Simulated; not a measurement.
The terbium ion Tb+, configuration [Kr] 4d10 4f9 5p6 6s1 5d2 (not the ground configuration). Calculated with a radial shooting solver on a logarithmic mesh with Libxc functionals: scalar-relativistic Kohn-Sham, BLYP, spin-unpolarised, spherical densities, finite nucleus; Fermi nuclear charge, rms radius 5.06 fm.

Unscreened Slater integrals over Kohn-Sham orbitals (hartree). Empty in this configuration: 5s.

integral,value
"F0(5d,5d)",0.37818
"F2(5d,5d)",0.19241
"F4(5d,5d)",0.12541
"F0(5d,6s)",0.29361
"G2(5d,6s)",0.090667
"F0(5d,4f)",0.49000
"F2(5d,4f)",0.12031
"F4(5d,4f)",0.059015
"G1(5d,4f)",0.061601
"G3(5d,4f)",0.047751
"G5(5d,4f)",0.035849
"F0(5d,5p)",0.44996
"F2(5d,5p)",0.20808
"G1(5d,5p)",0.23839
"G3(5d,5p)",0.14614
"F0(5d,5s)",0.46602
"G2(5d,5s)",0.14602
"F0(6s,6s)",0.25696
"F0(6s,4f)",0.33435
"G3(6s,4f)",0.013036
"F0(6s,5p)",0.31838
"G1(6s,5p)",0.025407
"F0(6s,5s)",0.32359
"G0(6s,5s)",0.013880
"F0(4f,4f)",1.0970
"F2(4f,4f)",0.51115
"F4(4f,4f)",0.31868
"F6(4f,4f)",0.22869
"F0(4f,5p)",0.70704
"F2(4f,5p)",0.24789
"G2(4f,5p)",0.13448
"G4(4f,5p)",0.10274
"F0(4f,5s)",0.79454
"G3(4f,5s)",0.15558
"F0(5p,5p)",0.59273
"F2(5p,5p)",0.31905
"F0(5p,5s)",0.63490
"G1(5p,5s)",0.42374
"F0(5s,5s)",0.69017

Derived for the open shells (J is the average intra-shell exchange parameter used in DFT+U). 4f: F4/F2 = 0.623, F6/F2 = 0.447, J = (286 F2 + 195 F4 + 250 F6)/6435 = 0.04126 hartree. 5d: Racah B = F2/49 - 5 F4/441 = 0.002505 hartree, C = 35 F4/441 = 0.009953 hartree, C/B = 3.97, F4/F2 = 0.652, J = (F2 + F4)/14 = 0.02270 hartree.

The calculation behind this took 0.25 s on one thread of Intel Xeon Platinum 8259CL. The host was shared, so the time is rough.
